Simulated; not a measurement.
Md IV, configuration [Rn] 5f11.5 7p0.5 (fractional occupations, a model configuration). Calculated with a radial shooting solver on a logarithmic mesh with Libxc functionals: Dirac Kohn-Sham, PBE, spin-unpolarised, spherical densities, finite nucleus; open shells are shared between the two j in proportion to 2j + 1; Fermi nuclear charge, rms radius 5.89 fm (estimated from 0.836 A^(1/3) + 0.57 fm).

Unscreened Slater integrals over Kohn-Sham orbitals (eV). Large and small components are both included.

\begin{tabular}{lr}
integral & value \\ \hline
F0(7p3/2,7p3/2) & 6.5297 \\
F2(7p3/2,7p3/2) & 3.6277 \\
F0(7p3/2,7p1/2) & 6.9147 \\
G2(7p3/2,7p1/2) & 3.5359 \\
F0(7p3/2,5f7/2) & 8.4275 \\
F2(7p3/2,5f7/2) & 1.5313 \\
G2(7p3/2,5f7/2) & 0.41744 \\
G4(7p3/2,5f7/2) & 0.37638 \\
F0(7p3/2,5f5/2) & 8.4451 \\
F2(7p3/2,5f5/2) & 1.4901 \\
G2(7p3/2,5f5/2) & 0.40376 \\
G4(7p3/2,5f5/2) & 0.36376 \\
F0(7p1/2,7p1/2) & 7.4310 \\
F0(7p1/2,5f7/2) & 9.4630 \\
G4(7p1/2,5f7/2) & 0.46952 \\
F0(7p1/2,5f5/2) & 9.4851 \\
G2(7p1/2,5f5/2) & 0.49966 \\
F0(5f7/2,5f7/2) & 23.969 \\
F2(5f7/2,5f7/2) & 11.910 \\
F4(5f7/2,5f7/2) & 7.7887 \\
F6(5f7/2,5f7/2) & 5.7248 \\
F0(5f7/2,5f5/2) & 24.300 \\
F2(5f7/2,5f5/2) & 12.080 \\
F4(5f7/2,5f5/2) & 7.9050 \\
G2(5f7/2,5f5/2) & 12.059 \\
G4(5f7/2,5f5/2) & 7.8934 \\
G6(5f7/2,5f5/2) & 5.8043 \\
F0(5f5/2,5f5/2) & 24.645 \\
F2(5f5/2,5f5/2) & 12.269 \\
F4(5f5/2,5f5/2) & 8.0361 \\
\end{tabular}

Cost: the calculation behind this took 0.21 s of wall time on one thread (processor not recorded).
